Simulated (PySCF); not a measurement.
**Vertical ionisation energy: calculation against experiment**

These are calculated values, ωB97X-D3(BJ)/ma-def2-TZVP in PySCF (grid level 2) at geometries from PBE0-D3(BJ)/def2-SVP. The prefix ma- adds one diffuse s and one diffuse p function on all atoms but H.

| molecule | computed / eV | measured / eV | difference |
| --- | --- | --- | --- |
| 3-fluoroaniline, `Nc1cccc(F)c1` (C6H6FN) | 8.10 | 8.32 | -0.23 |
| benzenethiol, `Sc1ccccc1` (C6H6S) | 8.39 | 8.49 | -0.10 |
| phenol, `Oc1ccccc1` (C6H6O) | 8.54 | 8.68 | -0.14 |
| azetidine, `C1CNC1` (C3H7N) | 8.95 | 9.04 | -0.09 |
| 1,3-difluorobenzene, `Fc1cccc(F)c1` (C6H4F2) | 9.41 | 9.46 | -0.05 |
| arsine, `[AsH3]` (AsH3) | 10.53 | 10.58 | -0.05 |
| cyanoacetylene, `C#CC#N` (C3HN) | 11.54 | 11.75 | -0.21 |

Measured values: NIST Chemistry WebBook, evaluated or the median of agreeing entries (photoelectron band maxima). Mean signed difference -0.12 eV, mean absolute 0.12 eV, over these rows.

Question: What do calculation and experiment give for `CB(C)Cl` (C2H6BCl)?

Answer: Computed 10.85 eV, measured 10.78 eV.

Differences come from unrounded values, so a last digit can differ from that of the printed terms.

Time and hardware: 8 timed runs behind this (inputs of 4 to 14 atoms) took 34 s to 29 min of wall time each (median 13 min), on one thread of various Arm Neoverse and Intel Xeon processors. The hosts were shared with other jobs, which can slow a run.
